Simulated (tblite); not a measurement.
Species: C6H12O2.
Atom-mapped SMILES: `[CH3:1][O:2][C@H:3]1[CH2:4][CH2:5][CH2:6][O:7][CH2:8]1` (hydrogens: H9, H10, H11 on C1; H12 on C3; H13, H14 on C4; H15, H16 on C5; H17, H18 on C6; H19, H20 on C8)

Computed with GFN2-xTB (tblite), gas phase: Langevin dynamics at 200 K from the optimised GFN2-xTB geometry, time step 0.5 fs, friction 0.01 fs⁻¹, 2000 steps.

Start geometry:
```
atom  x, y, z in Å
C1     -2.799    0.571   -0.308
O2     -1.532    1.171   -0.204
C3     -0.500    0.307    0.226
C4     -0.001   -0.634   -0.879
C5      1.240   -1.375   -0.387
C6      2.283   -0.365    0.088
O7      1.774    0.461    1.111
C8      0.661    1.203    0.682
H9     -2.833   -0.188   -1.097
H10    -3.493    1.372   -0.555
H11    -3.097    0.109    0.641
H12    -0.846   -0.293    1.084
H13    -0.779   -1.347   -1.158
H14     0.243   -0.033   -1.759
H15     0.971   -2.023    0.449
H16     1.660   -1.991   -1.184
H17     2.614    0.254   -0.761
H18     3.150   -0.869    0.520
H19     0.350    1.815    1.531
H20     0.930    1.866   -0.153
```

The statistics below take the 31 frames saved every 25 fs from 250 to 1000 fs; their kinetic temperature (all 3N coordinates) averages 192 K.

Q: How do the bond lengths spread?

A: 
```
  bond  start (Å)  mean (Å)  standard deviation (Å)  shortest (Å)  longest (Å)
 C1–O2      1.405     1.413                   0.020         1.376        1.454
 O2–C3      1.413     1.417                   0.031         1.340        1.482
 C3–C4      1.535     1.539                   0.035         1.479        1.637
 C4–C5      1.527     1.536                   0.026         1.489        1.590
 C5–C6      1.528     1.529                   0.023         1.493        1.590
 C6–O7      1.410     1.412                   0.023         1.357        1.458
 O7–C8      1.405     1.406                   0.027         1.357        1.466
 C3–C8      1.536     1.544                   0.028         1.492        1.612
 C1–H9      1.096     1.101                   0.028         1.054        1.147
C1–H10      1.088     1.091                   0.021         1.042        1.135
C1–H11      1.097     1.099                   0.030         1.045        1.152
C3–H12      1.103     1.104                   0.031         1.030        1.177
C4–H13      1.092     1.094                   0.022         1.049        1.138
C4–H14      1.093     1.093                   0.018         1.057        1.122
C5–H15      1.092     1.096                   0.024         1.039        1.144
C5–H16      1.091     1.092                   0.023         1.055        1.145
C6–H17      1.101     1.099                   0.018         1.068        1.141
C6–H18      1.092     1.096                   0.022         1.043        1.142
C8–H19      1.091     1.090                   0.016         1.054        1.128
C8–H20      1.100     1.103                   0.022         1.060        1.143
```

Q: Give the same statistics for bond angles, one of each kind among heavy atoms.

A: 
```tsv
angle	start (°)	mean (°)	standard deviation (°)	smallest (°)	largest (°)
C1–O2–C3	114.8	115.6	2.3	110.2	120.5
O2–C3–C4	113.2	112.9	2.9	106.4	118.0
O2–C3–C8	106.6	107.2	2.8	101.0	112.0
C4–C3–C8	109.0	108.7	2.1	103.8	112.3
C3–C4–C5	109.3	108.9	2.6	103.7	114.1
C4–C5–C6	109.6	109.4	2.3	105.0	114.5
C5–C6–O7	111.5	111.5	2.1	107.8	115.6
C6–O7–C8	112.0	112.5	3.0	106.4	120.3
C3–C8–O7	112.4	111.9	2.6	107.3	117.1
```

Q: Follow the torsion C1–O2–C3–C4 through every second one of these frames.

A: 
```tsv
t (fs)	C1–O2–C3–C4 (°)
250	83
300	82
350	81
400	70
450	71
500	53
550	58
600	69
650	90
700	79
750	80
800	79
850	86
900	82
950	70
1000	60
```

Largest departure from the start value over all these frames: C1–O2–C3–C4 28° (start 77°).

Q: How widely does the potential energy scatter, against a harmonic estimate?

A: Mean 0.48 eV above the start, standard deviation 0.076 eV, range 0.25 to 0.62 eV. For 54 classical harmonic modes at 200 K the canonical values are 54kT/2 = 0.47 eV and kT·√(54/2) = 0.090 eV.

The run is classical and short, so these are rough statistics of one trajectory.

The cost below is that of the whole dynamics run. The run took 9.2 s on Intel Xeon 6975P-C, one thread, no GPU, on a shared host, and the process peaked at 0.18 GiB of memory.
